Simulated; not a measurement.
The numbers below are computed, except where a source is named.
The cobalt ion Co+, configuration [Ar] 3d8. Level of theory: non-relativistic Kohn-Sham, PBE, spin-polarised, spherical densities, point nucleus; open shells are filled with parallel spins first (a radial shooting solver on a logarithmic mesh with Libxc functionals).

Normalised radial functions P(r) = r R(r), r in bohr:

```
   r/bohr * 3s up, o 3d down (the largest magnitude, 1.25, reaches the edge; | marks zero, & curves that meet)
 0.002114                             o*
 0.002709                             o *
 0.003472                             o *
 0.004449                             o  *
 0.005701                             o  *
 0.007306                             o   *
 0.009362                             o    *
    0.012                             o     *
  0.01537                             o      *
   0.0197                             o       *
  0.02525                             o       *
  0.03235                             o       *
  0.04146                             o      *
  0.05312                             o    *
  0.06808                             |o*
  0.08724                          *  |o
   0.1118                     *       | o
   0.1433                *            |   o
   0.1836               *             |     o
   0.2352                  *          |       o
   0.3015                           * |           o
   0.3894                             |         *    o
    0.499                             |                 o  *
   0.6395                             |                   o      *
   0.8195                             |                  o     *
     1.05                             |                o*
    1.346                             |         *   o
    1.724                             |   *      o
     2.21                             |*      o
    2.832                             *    o
    3.629                             *  o
     4.65                             *o
```

3s up: eigenvalue -103.80 eV, 2 radial nodes at r = 0.0746, 0.317 bohr, <r> = 0.787 bohr, 90 % of the charge inside 1.18 bohr. 3d down: eigenvalue -11.319 eV, 0 radial nodes, <r> = 1.16 bohr, 90 % of the charge inside 2.11 bohr.

The calculation behind this took 0.19 s of wall time on one thread (processor not recorded).
